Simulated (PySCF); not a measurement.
From one molecule to another.

First species: C₇H₉ClSSi.
SMILES: `Cl[Si@H](C#C)S/C=C\C(=C)C`

Second species: C₇H₁₃FO.
SMILES: `COC/C(C)=C\CCF`

Levels: PBE0/pcSseg-1 for dipole moment, HOMO energy, LUMO energy and HOMO–LUMO gap; GFN2-xTB for rotational constant A and rotational constant C. Geometries: GFN2-xTB. Each structure is a single optimised conformer of the isolated species, non-relativistic unless stated. Electronic properties by PySCF.

The conformers computed, where there is a choice (atom-mapped SMILES and torsion angles):
- `[CH:1]#[C:2][Si@@H:3]([Cl:4])[S:5]/[CH:6]=[CH:7]\[C:8](=[CH2:9])[CH3:10]`: C2–Si3–S5–C6 51°, Si3–S5–C6–C7 167°, C6–C7–C8–C9 -179°
- `[CH3:1][O:2][CH2:3]/[C:4]([CH3:5])=[CH:6]\[CH2:7][CH2:8][F:9]`: C1–O2–C3–C4 180°, O2–C3–C4–C5 -116°, C4–C6–C7–C8 -139°, C6–C7–C8–F9 -66°

Values for the first species:

- Dipole moment: 1.99 D
- HOMO energy: -6.20 eV
- LUMO energy: -1.03 eV
- HOMO–LUMO gap: 5.17 eV
- Rotational constant A: 1.662 GHz
- Rotational constant C: 0.325 GHz

(1) Estimate the same properties for the second species, and the change in each.

Results:

(1) 
```csv
property,first,second,second less first
dipole moment,1.99 D,2.84 D,+0.85 D
HOMO energy,-6.20 eV,-6.93 eV,-0.73 eV
LUMO energy,-1.03 eV,0.32 eV,+1.35 eV
HOMO–LUMO gap,5.17 eV,7.25 eV,+2.08 eV
rotational constant A,1.662 GHz,2.112 GHz,+0.450 GHz
rotational constant C,0.325 GHz,0.645 GHz,+0.320 GHz
```

On the first: In atomic units the dipole is 0.78 e·bohr (1 au = 2.5417 D).

On the second: The dipole equals about 9.5 × 10⁻³⁰ C·m (1 D = 3.33564 × 10⁻³⁰ C·m).

Run times: of two timed runs behind this (PBE0/pcSseg-1 NMR shielding; inputs of 19 to 22 atoms), the shorter took 63 s of wall time and the longer 99 s, on one thread of Arm Neoverse N1 or Arm Neoverse V2. The hosts were shared with other jobs, which can slow a run.
